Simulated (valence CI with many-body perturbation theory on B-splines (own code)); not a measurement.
## Level structure of Ra16+

Calculated by configuration interaction combined with many-body perturbation theory (CI+MBPT): four valence electrons over a frozen Dirac-Fock core [Xe] 4f14, radial functions for each j: 9 s, 9 p, 10 d, 8 f, 5 g, 3 h, 1 i, with the one-electron correlation potential Σ1, the two-electron term Σ2, the three-electron term Σ3, Breit, model QED; selected CI, second order for the rest (own B-spline code, finite nucleus).

No measured spectrum was set against this ion. As an estimate, terms of the open shell hold to 2 to 4 % of their energy, and close levels can change places. The list stops below the first excitations out of the core. Only levels of the ground parity were solved; by the run's estimate the other parity begins above the list, which can be wrong where configurations are misplaced.

Levels 1 to 34 of 34, with energies above the lowest level, (5d3/2^4) J=0. "Leading %" is the weight of the configuration and term that name the level; weights of strongly mixed levels are sums over their largest components and can fall short. In the jj column 3d3/2^4 stands for four electrons in 3d with j = 3/2.

```csv
No.,Configuration,Term,J,E (eV),Leading %,Second component,g,Leading jj
1,5d4,3P,0,0.000,56,34 % 5d4 5D,,5d3/2^4 (96 %)
2,5d4,5D,1,5.245,66,34 % 5d4 3P,1.499,5d3/2^3 5d5/2 (96 %)
3,5d4,5D,2,7.543,56,12 % 5d4 3D,1.305,5d3/2^3 5d5/2 (79 %)
4,5d4,3F,4,7.739,30,23 % 5d4 3H,1.099,5d3/2^3 5d5/2 (96 %)
5,5d4,5D,3,8.341,33,26 % 5d4 3F,1.203,5d3/2^3 5d5/2 (84 %)
6,5d4,5D,0,12.387,61,20 % 5d4 1S,,5d3/2^2 5d5/2^2 (94 %)
7,5d4,5D,2,12.899,34,26 % 5d4 3F,1.147,5d3/2^2 5d5/2^2 (83 %)
8,5d4,5D,4,12.924,41,40 % 5d4 3H,1.161,5d3/2^2 5d5/2^2 (94 %)
9,5d4,5D,3,13.226,43,42 % 5d4 3G,1.117,5d3/2^2 5d5/2^2 (83 %)
10,5d4,3H,5,14.174,69,31 % 5d4 3G,1.084,5d3/2^2 5d5/2^2 (99 %)
11,5d4,3P,1,14.672,48,34 % 5d4 3D,1.158,5d3/2^2 5d5/2^2 (91 %)
12,5d4,3H,6,14.864,52,48 % 5d4 1I,1.086,5d3/2^2 5d5/2^2 (98 %)
13,5d4,3F,3,15.653,43,29 % 5d4 3D,1.112,5d3/2^2 5d5/2^2 (93 %)
14,5d4,3G,4,15.666,58,36 % 5d4 1G,1.033,5d3/2^2 5d5/2^2 (96 %)
15,5d4,3D,2,15.833,35,30 % 5d4 3F,1.105,5d3/2^2 5d5/2^2 (94 %)
16,5d4,3F,2,18.170,45,30 % 5d4 3P,1.007,5d3/2^2 5d5/2^2 (90 %)
17,5d4,3F,4,18.599,58,20 % 5d4 5D,1.231,5d3/2^2 5d5/2^2 (70 %)
18,5d4,3F,3,20.471,46,21 % 5d4 5D,1.157,5d3/2 5d5/2^3 (93 %)
19,5d4,1G,4,20.636,33,25 % 5d4 3F,1.115,5d3/2 5d5/2^3 (69 %)
20,5d4,3P,2,20.823,45,28 % 5d4 1D,1.222,5d3/2^2 5d5/2^2 (83 %)
21,5d4,3D,1,21.397,60,25 % 5d4 3P,0.897,5d3/2 5d5/2^3 (93 %)
22,5d4,3G,5,21.539,69,31 % 5d4 3H,1.147,5d3/2 5d5/2^3 (99 %)
23,5d4,1I,6,21.824,52,48 % 5d4 3H,1.078,5d3/2 5d5/2^3 (98 %)
24,5d4,3P,0,22.492,59,40 % 5d4 1S,,5d3/2 5d5/2^3 (59 %)
25,5d4,3F,2,23.094,53,37 % 5d4 3P,1.038,5d3/2 5d5/2^3 (85 %)
26,5d4,1F,3,23.456,38,34 % 5d4 3D,1.091,5d3/2 5d5/2^3 (96 %)
27,5d4,1S,0,25.686,69,27 % 5d4 3P,,5d3/2^2 5d5/2^2 (49 %)
28,5d4,3P,1,25.937,92,6 % 5d4 3D,1.443,5d3/2 5d5/2^3 (97 %)
29,5d4,3F,3,25.948,67,30 % 5d4 1F,1.064,5d3/2 5d5/2^3 (99 %)
30,5d4,1G,4,26.370,73,19 % 5d4 3F,1.042,5d3/2 5d5/2^3 (92 %)
31,5d4,1D,2,26.881,64,26 % 5d4 3P,1.119,5d3/2 5d5/2^3 (70 %)
32,5d4,3F,4,29.190,50,21 % 5d4 1G,1.162,5d5/2^4 (93 %)
33,5d4,1D,2,31.381,47,22 % 5d4 3D,1.048,5d5/2^4 (78 %)
34,5d4,1S,0,36.312,60,38 % 5d4 3P,,5d5/2^4 (80 %)
```

The ionisation energy to 5d3 4F_3/2 of the next ion comes out as 357.59 eV (NIST: 356 ± 3 eV (theoretical)). All 34 levels together are meant to be complete up to 65.930 eV.

Run time: the run behind this took 3.1 min of wall time on one thread of Arm Neoverse V1. The host was shared, so the time is rough.
